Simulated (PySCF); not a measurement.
1-butanol (C₄H₁₀O), SMILES CCCCO. Atoms are numbered in the order given.

```xyz
15

C     -0.2951     2.5161     0.0000
C      0.5274     1.2273     0.0000
C     -0.3372    -0.0351     0.0000
C      0.4743    -1.3210     0.0000
O     -0.4284    -2.4133     0.0000
H     -0.9447     2.5716     0.8890
H      0.3524     3.4070     0.0000
H     -0.9447     2.5716    -0.8890
H      1.1924     1.2156    -0.8824
H      1.1924     1.2156     0.8824
H     -0.9987    -0.0431    -0.8837
H     -0.9987    -0.0431     0.8837
H      1.1352    -1.3415    -0.8916
H      1.1352    -1.3415     0.8916
H      0.0900    -3.2304     0.0000
```
Charge 0, spin multiplicity 1.

Geometry: TPSSh-D3(BJ)/def2-SVP. Other conformers were not sampled.

Two levels are set side by side: PBE/pcSseg-1 (PySCF) and PBE0/pcSseg-1 (PySCF). GIAO shifts against H2O (¹⁷O), TMS (¹H), TMS (¹³C) at the same level; non-relativistic, no solvent, atoms listed together averaged. Differences are taken from unrounded values.

```tsv
quantity	PBE0
δ(¹³C) of C1 (ppm)	18.8
δ(¹³C) of C2 (ppm)	24.3
δ(¹³C) of C3 (ppm)	39.1
δ(¹³C) of C4 (ppm)	69.9
δ(¹⁷O) of O5 (ppm)	34.4
δ(¹H) of H9, H10 (ppm)	1.34
δ(¹H) of H11, H12 (ppm)	1.80
δ(¹H) of H13, H14 (ppm)	3.95
δ(¹H) of H15 (ppm)	0.57
```

Q: What does PBE give, and how far is it from PBE0? (The exact figures need the calculation; the answer reports its results.)

A: 
```json
[
 {"quantity": "δ(¹³C) of C1 (ppm)", "PBE": "19.4", "PBE minus PBE0": "0.6"},
 {"quantity": "δ(¹³C) of C2 (ppm)", "PBE": "26.1", "PBE minus PBE0": "1.8"},
 {"quantity": "δ(¹³C) of C3 (ppm)", "PBE": "41.6", "PBE minus PBE0": "2.4"},
 {"quantity": "δ(¹³C) of C4 (ppm)", "PBE": "73.6", "PBE minus PBE0": "3.6"},
 {"quantity": "δ(¹⁷O) of O5 (ppm)", "PBE": "44.9", "PBE minus PBE0": "10.5"},
 {"quantity": "δ(¹H) of H9, H10 (ppm)", "PBE": "1.44", "PBE minus PBE0": "0.10"},
 {"quantity": "δ(¹H) of H11, H12 (ppm)", "PBE": "1.84", "PBE minus PBE0": "0.04"},
 {"quantity": "δ(¹H) of H13, H14 (ppm)", "PBE": "4.20", "PBE minus PBE0": "0.25"},
 {"quantity": "δ(¹H) of H15 (ppm)", "PBE": "0.43", "PBE minus PBE0": "-0.14"}
]
```

Rough cost on one machine, each run with all the roots and properties that it gave: PBE0 against PBE within a factor of 2.
